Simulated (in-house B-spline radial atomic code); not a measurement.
Whole-atom quantities along the 103-electron series, configuration 1s2 2s2 2p6 3s2 3p6 3d10 4s2 4p6 4d10 4f14 5s2 5p6 5d10 5f14 6s2 6p6 6d3/2(3). Breit and QED terms are first order and not part of the total energy; the density at the nucleus is averaged over the nuclear charge. Computed with a B-spline radial code for spherical atoms: Dirac-Hartree-Fock, jj configuration that fills j = l - 1/2 first, finite nuclei.

For ions that NIST doesn't list, the configuration is carried over from the isoelectronic series.

```json
{"ion": "Sg3+", "Z": "106", "E/Z² (Eh)": "-3.6243", "Σ<r²> (bohr²)": "50.871", "n(0)/Z³ (bohr⁻³)": "14.537", "Lamb diamagnetic shielding (ppm)": "18377.8", "repulsion over attraction": "0.12852", "Breit energy (eV)": "1689.67", "vacuum polarisation (eV)": "-531.24"}
{"ion": "Bh4+", "Z": "107", "E/Z² (Eh)": "-3.6481", "Σ<r²> (bohr²)": "46.423", "n(0)/Z³ (bohr⁻³)": "15.406", "Lamb diamagnetic shielding (ppm)": "18740.2", "repulsion over attraction": "0.12725", "Breit energy (eV)": "1752.46", "vacuum polarisation (eV)": "-567.18"}
{"ion": "Hs5+", "Z": "108", "E/Z² (Eh)": "?", "Σ<r²> (bohr²)": "?", "n(0)/Z³ (bohr⁻³)": "?", "Lamb diamagnetic shielding (ppm)": "?", "repulsion over attraction": "?", "Breit energy (eV)": "?", "vacuum polarisation (eV)": "?"}
{"ion": "Mt6+", "Z": "109", "E/Z² (Eh)": "-3.6965", "Σ<r²> (bohr²)": "39.891", "n(0)/Z³ (bohr⁻³)": "17.259", "Lamb diamagnetic shielding (ppm)": "19490.4", "repulsion over attraction": "0.12462", "Breit energy (eV)": "1884.42", "vacuum polarisation (eV)": "-646.69"}
{"ion": "Ds7+", "Z": "110", "E/Z² (Eh)": "-3.7211", "Σ<r²> (bohr²)": "37.337", "n(0)/Z³ (bohr⁻³)": "18.259", "Lamb diamagnetic shielding (ppm)": "19879.5", "repulsion over attraction": "0.12326", "Breit energy (eV)": "1953.77", "vacuum polarisation (eV)": "-690.71"}
{"ion": "Rg8+", "Z": "111", "E/Z² (Eh)": "-3.7461", "Σ<r²> (bohr²)": "35.102", "n(0)/Z³ (bohr⁻³)": "19.421", "Lamb diamagnetic shielding (ppm)": "20280.5", "repulsion over attraction": "0.12187", "Breit energy (eV)": "2025.64", "vacuum polarisation (eV)": "-738.56"}
{"ion": "Cn9+", "Z": "112", "E/Z² (Eh)": "-3.7714", "Σ<r²> (bohr²)": "33.119", "n(0)/Z³ (bohr⁻³)": "20.612", "Lamb diamagnetic shielding (ppm)": "20691.9", "repulsion over attraction": "0.12045", "Breit energy (eV)": "2099.95", "vacuum polarisation (eV)": "-789.66"}
{"ion": "Fl11+", "Z": "114", "E/Z² (Eh)": "-3.8231", "Σ<r²> (bohr²)": "29.736", "n(0)/Z³ (bohr⁻³)": "23.288", "Lamb diamagnetic shielding (ppm)": "21551.4", "repulsion over attraction": "0.11754", "Breit energy (eV)": "2256.63", "vacuum polarisation (eV)": "-903.95"}
{"ion": "Mc12+", "Z": "115", "E/Z² (Eh)": "-3.8496", "Σ<r²> (bohr²)": "28.275", "n(0)/Z³ (bohr⁻³)": "24.842", "Lamb diamagnetic shielding (ppm)": "22002.2", "repulsion over attraction": "0.11604", "Breit energy (eV)": "2339.32", "vacuum polarisation (eV)": "-968.25"}
{"ion": "Lv13+", "Z": "116", "E/Z² (Eh)": "?", "Σ<r²> (bohr²)": "?", "n(0)/Z³ (bohr⁻³)": "?", "Lamb diamagnetic shielding (ppm)": "?", "repulsion over attraction": "?", "Breit energy (eV)": "?", "vacuum polarisation (eV)": "?"}
{"ion": "Ts14+", "Z": "117", "E/Z² (Eh)": "?", "Σ<r²> (bohr²)": "?", "n(0)/Z³ (bohr⁻³)": "?", "Lamb diamagnetic shielding (ppm)": "?", "repulsion over attraction": "?", "Breit energy (eV)": "?", "vacuum polarisation (eV)": "?"}
{"ion": "Og15+", "Z": "118", "E/Z² (Eh)": "-3.9316", "Σ<r²> (bohr²)": "24.574", "n(0)/Z³ (bohr⁻³)": "30.134", "Lamb diamagnetic shielding (ppm)": "23443.6", "repulsion over attraction": "0.11145", "Breit energy (eV)": "2606.16", "vacuum polarisation (eV)": "-1192.23"}
```

Question: Fill in the row of Hs5+.

Answer: E/Z² (Eh): -3.6722; Σ<r²> (bohr²): 42.865; n(0)/Z³ (bohr⁻³): 16.37; Lamb diamagnetic shielding (ppm): 19111.7; repulsion over attraction: 0.12595; Breit energy (eV): 1817.41; vacuum polarisation (eV): -605.91.

Question: Fill in the row of Lv13+.

Answer: E/Z² (Eh): -3.8764; Σ<r²> (bohr²): 26.938; n(0)/Z³ (bohr⁻³): 26.438; Lamb diamagnetic shielding (ppm): 22466.1; repulsion over attraction: 0.11454; Breit energy (eV): 2424.96; vacuum polarisation (eV): -1037.

Question: Fill in the row of Ts14+.

Answer: E/Z² (Eh): -3.9038; Σ<r²> (bohr²): 25.709; n(0)/Z³ (bohr⁻³): 28.215; Lamb diamagnetic shielding (ppm): 22946.6; repulsion over attraction: 0.113; Breit energy (eV): 2513.87; vacuum polarisation (eV): -1111.62.

Question: With what power of Z does the column «vacuum polarisation (eV)» change over this range?

Answer: A fit of the logarithm of its size against log Z from Z = 106 to 118 has slope 7.53.

Time and hardware: 12 timed runs behind this needed 1.3 to 2.5 s of wall time each (median 1.8 s), on one thread (processor not recorded).
